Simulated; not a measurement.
Species: At. Configuration: [Xe] 4f14 5d9.5 6s2 6p5 7s0.5 (fractional occupations, a model configuration). All-electron calculation, scalar-relativistic Kohn-Sham, PBE, spin-polarised, spherical densities, point nucleus; open shells are filled with parallel spins first (spin-orbit coupling, left out, can overturn this in heavy ions). Program: a radial shooting solver on a logarithmic mesh with Libxc functionals.

Normalised radial functions P(r) = r R(r), r in bohr:

r,5d up,5d down,6p up
0.001609,0.0001,0.0001,0.0025
0.002642,0.0002,0.0002,0.0056
0.004339,0.0007,0.0007,0.0123
0.007182,0.0028,0.0028,0.0264
0.01179,0.0100,0.0100,0.0521
0.01937,0.0335,0.0336,0.0891
0.03206,0.1011,0.1012,0.1147
0.05264,0.2410,0.2413,0.0637
0.08645,0.3867,0.3872,-0.0928
0.1431,0.2165,0.2167,-0.1367
0.235,-0.3912,-0.3917,0.1441
0.3859,-0.4325,-0.4328,0.1306
0.6388,0.6124,0.6136,-0.3292
1.049,1.0662,1.0668,-0.0248
1.723,0.5026,0.5013,0.6483
2.851,0.0781,0.0774,0.5950
4.682,0.0030,0.0030,0.1922
7.689,0.0000,0.0000,0.0205
12.73,0.0000,0.0000,0.0004
20.9,0.0000,0.0000,0.0000

5d up: eigenvalue -44.249 eV, 2 radial nodes at r = 0.174, 0.490 bohr, <r> = 1.11 bohr, 90 % of the charge inside 1.65 bohr. 5d down: eigenvalue -43.720 eV, 2 radial nodes at r = 0.174, 0.490 bohr, <r> = 1.11 bohr, 90 % of the charge inside 1.65 bohr. 6p up: eigenvalue -9.084 eV, 4 radial nodes at r = 0.0660, 0.189, 0.444, 1.07 bohr, <r> = 2.51 bohr, 90 % of the charge inside 3.71 bohr.

Cost: the run behind this took 0.48 s (wall time) on one thread (processor not recorded).
